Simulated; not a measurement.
Molecule: C4H14Si2 (charge 0, singlet). 
Structure (B3LYP-D3(BJ)/def2-TZVP minimum search):
SMILES: [SiH3]C[Si](C)(C)C
```xyz
20

C     -2.2937     0.8242    -0.7750
Si    -0.8019     0.0407     0.0566
C     -0.7062     0.6185     1.8411
C     -0.9671    -1.8294     0.0035
C      0.7578     0.5656    -0.8645
Si     2.3845    -0.0893    -0.2111
H     -2.2255     1.9146    -0.7622
H     -2.3757     0.5085    -1.8177
H     -3.2201     0.5429    -0.2683
H     -1.6233     0.3683     2.3796
H      0.1279     0.1532     2.3702
H     -0.5720     1.7013     1.8996
H     -0.1340    -2.3210     0.5099
H     -0.9909    -2.1953    -1.0258
H     -1.8901    -2.1513     0.4914
H      0.6614     0.2585    -1.9114
H      0.8065     1.6598    -0.8670
H      2.4026    -1.5726    -0.2371
H      3.5310     0.3946    -1.0204
H      2.6010     0.3452     1.1908
```
Charge 0, spin multiplicity 1.

Total electronic energies in hartree. Cores are frozen in the correlated levels unless marked. No spin-orbit coupling. Non-relativistic. CBS marks a two-point X^-3 extrapolation of the correlation energy; Hartree-Fock from the larger set. The bracket is a focal-point correction in the basis named.

```csv
level,program,energy (Eh)
HF/6-31G,unnamed code,-737.34377
HF/aug-cc-pV(D+d)Z,unnamed code,-737.55695
RI-HF/aug-cc-pV(T+d)Z,unnamed code,-737.62610
RI-HF/cc-pV(Q+d)Z,unnamed code,-737.64129
PBE-D3(BJ)/def2-TZVPD,unnamed code + dftd3,-739.43147
PBE0/def2-SVP,unnamed code,-739.13405
PBE0-D3(BJ)/def2-TZVPD,unnamed code + dftd3,-739.52906
PBE0/def2-TZVP,unnamed code,-739.51113
PBE0/def2-QZVPP,unnamed code,-739.54475
BHLYP-D3(BJ)/def2-TZVPD,unnamed code + dftd3,-739.88187
MP2/6-31G*,unnamed code,-738.18148
MP2/aug-cc-pV(D+d)Z,unnamed code,-738.38682
MP2/cc-pV(T+d)Z,unnamed code,-738.59770
RI-MP2/aug-cc-pV(Q+d)Z,unnamed code,-738.68498
"RI-MP2/CBS(cc-pV(T+d)Z,cc-pV(Q+d)Z)",unnamed code,-738.7225
SCS-MP2/cc-pV(D+d)Z,unnamed code,-738.35216
CCSD/6-31G,unnamed code,-737.89952
CCSD/aug-cc-pV(D+d)Z,unnamed code,-738.48270
CCSD(T)/aug-cc-pV(T+d)Z,unnamed code,-738.74094
CCSD(T)/cc-pV(T+d)Z,unnamed code,-738.72173
"RI-MP2/CBS(aug-cc-pV(T+d)Z,aug-cc-pV(Q+d)Z)+[CCSD(T)-MP2]/aug-cc-pV(D+d)Z",unnamed code,-738.8500
"RI-MP2/CBS(cc-pV(T+d)Z,cc-pV(Q+d)Z)+[CCSD(T)-MP2]/cc-pV(D+d)Z",unnamed code,-738.8444
"RI-MP2/CBS(aug-cc-pV(T+d)Z,aug-cc-pV(Q+d)Z)+[CCSD(T)-MP2]/aug-cc-pV(T+d)Z",unnamed code,-738.8479
```

Totals of different functionals don't rank their quality; only differences between species are comparable.
